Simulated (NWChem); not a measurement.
```
         SMILES  formula       geometry optimised at
-  ------------  -------  --------------------------
A   [SiH3]C1CC1   C3H8Si               PBE0/def2-SVP
B     FC[SiH2]N  CH6FNSi  B3LYP/6-31G* (spherical d)
C    C=CC[SiH3]   C3H8Si               PBE0/def2-SVP
D  C/C=C\[SiH3]   C3H8Si               PBE0/def2-SVP
```

Q: Rank by dipole moment, lowest first, as NWChem gives it at LDA (Slater exchange, VWN5)/def2-TZVP. Flexible species stand in one conformer each, which need not be the lowest.

A: C (0.57 D), A (0.97 D), D (1.27 D), B (2.97 D)
